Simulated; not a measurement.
Reactions of FH4InSi, SMILES `F[SiH2][InH2]`.

Program: an electronic-structure code. Geometries: PBE0-D4/def2-TZVP. ΔE: electronic, gas phase. CBS: MP2 limit from def2 TZ/QZ plus the TZ coupled-cluster correction, frozen cores. This one scheme is used for every species. Double bonds are as drawn, so ΔE can hold a change between cis and trans. Functionals use def2-TZVPP. def2 core potentials past Kr. For Ge, I, In outer-core shells are correlated without core-valence functions, which leaves a few kJ/mol of doubt a bond. Scalar relativity is left out up to krypton. Each species was taken in one conformer, which may not be the lowest.

```csv
reaction,CCSD(T)/CBS(def2) (kJ/mol)
`F[SiH2][InH2]` + `COCSC` → `C[S][InH2]` + `COC[SiH2]F`,-87
`F[SiH2][InH2]` + `O/C=C\I` → `[SiH3][InH2]` + `O/C=C(/F)I`,228
`F[SiH2][InH2]` + `C[N]([GeH3])[SiH](O)F` → `C[N]([GeH3])[InH2]` + `O[SiH](F)[SiH2]F`,?
`F[SiH2][InH2]` + `[NH2][AlH2]` → `F[SiH2][NH][AlH2]` + `[InH3]`,?
`F[SiH2][InH2]` + `BN([SiH3])[SiH3]` → `[SiH3][N]([SiH3])[InH2]` + `B[SiH2]F`,115
`F[SiH2][InH2]` + `CN[SiH2]Cl` → `CN([SiH2]F)[SiH2]Cl` + `[InH3]`,-56
`F[SiH2][InH2]` + `N[SiH2][SiH](O)F` → `N[SiH2][InH2]` + `O[SiH](F)[SiH2]F`,1
```

(1) Fill in the missing values. (Best estimate.)

Largest T1 diagnostic: 0.015, for `C[N]([GeH3])[InH2]`.

## Answers

(1) The program gave: `F[SiH2][InH2]` + `C[N]([GeH3])[SiH](O)F` → `C[N]([GeH3])[InH2]` + `O[SiH](F)[SiH2]F`: +87.6 kJ/mol; `F[SiH2][InH2]` + `[NH2][AlH2]` → `F[SiH2][NH][AlH2]` + `[InH3]`: -60.4 kJ/mol.

Wall-clock times of runs on species here (4 to 14 atoms): PBE0-D4/def2-TZVPP single point (20 runs), 1.1 to 12 s each on 2 to 4 threads, plus one NVIDIA H100 GPU for 3 of the runs; PBE0-D4/def2-TZVP vibrational analysis (16 runs), 30 s to 3.7 min each on 2 to 4 threads, plus one NVIDIA H100 GPU for one of the runs. They ran on various AMD EPYC, Arm Neoverse and Intel Xeon processors (where recorded). Some hosts and some GPUs were shared, and the program was a development build.
